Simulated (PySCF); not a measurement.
A survey of ¹⁵N NMR shifts

PySCF 2.14 calculation with GIAO PBE0/pcSseg-1 shieldings and coordinates at the GFN2-xTB level; relativity neglected, fast rotation and ring inversion assumed for equivalent nuclei, no solvent model, single conformer.

Shieldings were converted by a linear fit to measured shifts: ¹⁵N: δ = -148.07 − 0.921σ (rms 6.3 ppm, 71 shifts vs CH3NO2, solution or neat liquid). A few per cent of atoms miss by over 2 rms, more outside the fitted compound classes.

Problem. Give the ¹⁵N shifts of `O=[N+]([O-])O`, `CCCN1CCC=N1`, `NN=C1CCCCC1`, `CCN1CCC(C)=N1`, `CC(C)(C)n1ccc(C#N)n1`, `C/C=N/N=C(/C)CC`, `C=Cn1nc(C)c(C2CC2)n1`.

Solution. 
| compound | environment | δ (ppm) |
| --- | --- | --- |
| O=[N+]([O-])O | nitrogen bonded to O or N | -75.7 |
| [CH3:1][CH2:2][CH2:3][N:4]1[CH2:5][CH2:6][CH:7]=[N:8]1 | N8: imine nitrogen | -26.4 |
| [CH3:1][CH2:2][CH2:3][N:4]1[CH2:5][CH2:6][CH:7]=[N:8]1 | N4: nitrogen bonded to O or N | -249.6 |
| [NH2:1][N:2]=[C:3]1[CH2:4][CH2:5][CH2:6][CH2:7][CH2:8]1 | N2: imine nitrogen | -66.8 |
| [NH2:1][N:2]=[C:3]1[CH2:4][CH2:5][CH2:6][CH2:7][CH2:8]1 | N1: nitrogen bonded to O or N | -286.3 |
| [CH3:1][CH2:2][N:3]1[CH2:4][CH2:5][C:6]([CH3:7])=[N:8]1 | N8: imine nitrogen | -44.1 |
| [CH3:1][CH2:2][N:3]1[CH2:4][CH2:5][C:6]([CH3:7])=[N:8]1 | N3: nitrogen bonded to O or N | -259.8 |
| [CH3:1][C:2]([CH3:3])([CH3:4])[n:5]1[cH:6][cH:7][c:8]([C:9]#[N:10])[n:11]1 | N11: pyridine-type nitrogen of an azole | -62.0 |
| [CH3:1][C:2]([CH3:3])([CH3:4])[n:5]1[cH:6][cH:7][c:8]([C:9]#[N:10])[n:11]1 | N10: nitrile nitrogen | -102.5 |
| [CH3:1][C:2]([CH3:3])([CH3:4])[n:5]1[cH:6][cH:7][c:8]([C:9]#[N:10])[n:11]1 | N5: pyrrole-type ring nitrogen | -151.3 |
| [CH3:1]/[CH:2]=[N:3]/[N:4]=[C:5](/[CH3:6])[CH2:7][CH3:8] | N3: imine nitrogen | -32.3 |
| [CH3:1]/[CH:2]=[N:3]/[N:4]=[C:5](/[CH3:6])[CH2:7][CH3:8] | N4: imine nitrogen | -39.8 |
| [CH2:1]=[CH:2][n:3]1[n:4][c:5]([CH3:6])[c:7]([CH:8]2[CH2:9][CH2:10]2)[n:11]1 | N4: pyridine-type nitrogen of an azole | -59.9 |
| [CH2:1]=[CH:2][n:3]1[n:4][c:5]([CH3:6])[c:7]([CH:8]2[CH2:9][CH2:10]2)[n:11]1 | N11: pyridine-type nitrogen of an azole | -85.1 |
| [CH2:1]=[CH:2][n:3]1[n:4][c:5]([CH3:6])[c:7]([CH:8]2[CH2:9][CH2:10]2)[n:11]1 | N3: pyrrole-type ring nitrogen | -138.1 |

Run times: 7 timed runs behind this (PBE0/pcSseg-1 NMR shielding; inputs of 5 to 22 atoms) took 8.7 s to 2.6 min of wall time each (median 90 s), on one thread of Arm Neoverse N1 or Arm Neoverse V2 (where recorded). Some hosts were shared with other jobs, which can slow a run.
